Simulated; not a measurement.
A nudged elastic band was laid between two geometries of AlF4H3OSi (10 atoms, charge 0, multiplicity 1).

Theory: RKS PBE-D4/def2-SVP.

```json
{"movable images": "5", "climbing image": "yes", "spring": "5.0 eV/Å²", "optimiser": "quadratic models (default)", "start path": "through a guess of the saddle point", "force threshold": "0.03 eV/Å", "iteration limit": "60", "end points": "relaxed"}
```

First end point:

```xyz
10
Properties=species:S:1:pos:R:3
Si -0.246 0.168 0.235
F 0.399 0.658 1.662
F 0.873 -0.905 -0.216
F -0.319 1.588 -0.532
F -1.321 -0.528 -1.206
O -1.699 -0.422 1.039
Al -2.823 -1.127 -0.359
H -2.854 -2.713 -0.274
H -4.056 -0.155 -0.596
H -1.710 -0.301 2.007
```

Last end point:

```xyz
10
Properties=species:S:1:pos:R:3
Si -0.210 -0.121 -0.456
F -0.660 0.825 2.344
F 0.940 -0.936 0.314
F 0.161 1.440 -0.522
F -0.258 -0.673 -1.974
O -1.684 -0.349 0.240
Al -3.181 -1.242 0.052
H -3.329 -2.185 -1.216
H -4.221 -0.976 1.220
H -1.315 0.479 1.754
```

**Question.** What changes between the two ends?

**Answer.** Bonds broken: Si1–F2, F5–Al7, O6–H10. Bonds formed: F2–H10. AlF4H3OSi becomes AlF3H2OSi + FH.

**Question.** Give the energies along the band, and the barrier.

**Answer.** The forces met the threshold. The highest image is number 4 of 0 to 6, 125.8 kJ/mol above the first end and 5.6 kJ/mol above the last; the last end lies 120.2 kJ/mol above the first. A vibrational analysis at the climbing image gives one clearly imaginary mode, 87i cm⁻¹: a first-order saddle point. The orbitals stay closed-shell, which can raise the energy where a bond breaks towards radicals; this wasn't checked here.

| image | path coordinate (Å) | energy (kJ/mol) | Si1–F2 (Å) | F5–Al7 (Å) | O6–H10 (Å) |
| --- | --- | --- | --- | --- | --- |
| 0 | 0.00 | 0.0 | 1.64 | 1.83 | 0.98 |
| 1 | 0.62 | 47.7 | 1.74 | 1.88 | 1.04 |
| 2 | 1.25 | 99.6 | 2.08 | 2.00 | 1.57 |
| 3 | 1.87 | 118.9 | 2.43 | 2.43 | 1.68 |
| 4 | 2.50 | 125.8 | 2.69 | 3.00 | 1.76 |
| 5 | 3.59 | 122.2 | 2.88 | 3.43 | 1.77 |
| 6 | 4.69 | 120.2 | 2.99 | 3.60 | 1.76 |

**Question.** What is the geometry of the highest image?

**Answer.** 
```xyz
10
Properties=species:S:1:pos:R:3
Si -0.373 -0.049 -0.320
F -0.161 0.656 2.271
F 0.925 -0.900 0.084
F -0.022 1.511 -0.449
F -0.808 -0.543 -1.818
O -1.724 -0.373 0.568
Al -3.144 -1.221 -0.070
H -2.966 -2.761 -0.409
H -4.475 -0.360 -0.128
H -1.008 0.301 2.030
```

**Question.** What are the harmonic wavenumbers there?

**Answer.** 87i, 61, 72, 88, 108, 171, 227, 254, 325, 343, 401, 500, 548, 588, 648, 717, 758, 849, 910, 1002, 1013, 1922, 1947, 3626 cm⁻¹.

The band took 30 iterations and roughly 12 core-minutes.

Run time: 3.1 min on 4 threads of AMD EPYC 7R43 64-Core Processor (Zen 3), with other jobs on the host, peak memory 0.2 GiB.
